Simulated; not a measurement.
The numbers below are computed, except where a source is named.
All-electron atom: Bh4+ in [Rn] 5f14 6d3. Level of theory: scalar-relativistic Kohn-Sham, PBE, spin-polarised, spherical densities, finite nucleus; open shells are filled with parallel spins first (spin-orbit coupling, left out, can overturn this in heavy ions); Fermi nuclear charge, rms radius 5.97 fm (estimated from 0.836 A^(1/3) + 0.57 fm) (a radial shooting solver on a logarithmic mesh with Libxc functionals).

Normalised radial functions P(r) = r R(r), r in bohr:

| r | 6s up |
|---|---|
| 0.001343 | 0.1391 |
| 0.001564 | 0.1479 |
| 0.001806 | 0.1557 |
| 0.002103 | 0.1632 |
| 0.002448 | 0.1695 |
| 0.002849 | 0.1739 |
| 0.003291 | 0.1758 |
| 0.003831 | 0.1747 |
| 0.00446 | 0.1696 |
| 0.005151 | 0.1601 |
| 0.005996 | 0.1444 |
| 0.006981 | 0.1219 |
| 0.008126 | 0.0919 |
| 0.009385 | 0.0563 |
| 0.01093 | 0.0114 |
| 0.01272 | -0.0399 |
| 0.01469 | -0.0922 |
| 0.0171 | -0.1476 |
| 0.01991 | -0.1976 |
| 0.02318 | -0.2352 |
| 0.02677 | -0.2515 |
| 0.03116 | -0.2405 |
| 0.03628 | -0.1940 |
| 0.04189 | -0.1152 |
| 0.04877 | -0.0006 |
| 0.05678 | 0.1315 |
| 0.0661 | 0.2552 |
| 0.07633 | 0.3340 |
| 0.08887 | 0.3440 |
| 0.1035 | 0.2567 |
| 0.1195 | 0.0872 |
| 0.1391 | -0.1463 |
| 0.1619 | -0.3638 |
| 0.1885 | -0.4769 |
| 0.2177 | -0.4243 |
| 0.2534 | -0.1881 |
| 0.295 | 0.1673 |
| 0.3407 | 0.4916 |
| 0.3967 | 0.6734 |
| 0.4618 | 0.5882 |
| 0.5376 | 0.2355 |
| 0.6209 | -0.2453 |
| 0.7228 | -0.7444 |
| 0.8415 | -1.0860 |
| 0.9718 | -1.1963 |
| 1.131 | -1.1026 |
| 1.317 | -0.8696 |
| 1.533 | -0.5935 |
| 1.771 | -0.3614 |
| 2.061 | -0.1842 |
| 2.4 | -0.0792 |
| 2.771 | -0.0299 |
| 3.226 | -0.0087 |
| 3.756 | -0.0020 |
| 4.373 | -0.0003 |
| 5.05 | 0.0000 |
| 5.879 | 0.0000 |

6s up: eigenvalue -139.65 eV, 5 radial nodes at r = 0.0113, 0.0488, 0.127, 0.276, 0.578 bohr, <r> = 1.05 bohr, 90 % of the charge inside 1.49 bohr.

Time and hardware: the run behind this took 0.48 s of wall time on one thread of Arm Neoverse N1. The host was shared with other jobs, which can slow a run.
